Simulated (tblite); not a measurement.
Question: What does the GFN2-xTB structure of InChI=1S/C7H13P/c1-8-4-2-7(6-8)3-5-8/h7H,1-6H2/t7-,8+ look like in three dimensions?

Answer: 
Z-matrix in Å and degrees, rows numbered from 1:
```
C 
P   1  1.6996
C   2  1.8318  1  112.64
C   3  1.5357  2  105.58  1   177.77
C   4  1.5377  3  108.14  2     2.77
C   5  1.5379  4  110.74  3    71.22
C   6  1.5359  5  108.17  4   -71.29
C   5  1.5201  4  105.53  3   -42.51
H   1  1.0881  2  111.34  3   173.18
H   1  1.0882  2  111.16  3   -62.14
H   3  1.0919  2  109.86  1    56.17
H   3  1.0923  2  108.04  1   -60.67
H   4  1.0919  3  110.30  2  -116.26
H   4  1.0908  3  111.42  2   124.34
H   5  1.0933  4  110.56  3  -165.91
H   6  1.0919  5  108.93  4   168.83
H   6  1.0909  5  110.47  4    50.93
H   7  1.0922  2  108.09  1    60.43
H   7  1.0919  2  109.87  1   -56.44
H   8  1.0903  2  112.86  1    62.62
H   8  1.0904  2  112.83  1   -62.07
```

The 4 C–P bonds span 1.700 Å (C1=P2, drawn double) to 1.892 Å (P2–C8, drawn single), a spread of 0.192 Å. The 5-membered ring P2–C3–C4–C5–C8 has internal angles of 90.5° to 108.1°; it is puckered, 0.28 Å rms from its mean plane, widest ring torsion 59°. Of the pairs four or more bonds apart, H14···H17 is among the closest relative to their van der Waals radii: 2.43 Å, 101 % of the sum of Bondi's values. P2 (phosphorus bonded to 4 C) has angles from 90.5° to 142.7°.

The geometry is computed with GFN2-xTB (gas phase).

Point group: Cs (every atom within 0.08 Å of its image). Its GFN2-xTB frequencies are all real (lowest 104 cm⁻¹).

On an Arm Neoverse N1 with one thread, on a shared host, this took 0.56 s wall. That covers the optimisation of the geometry.
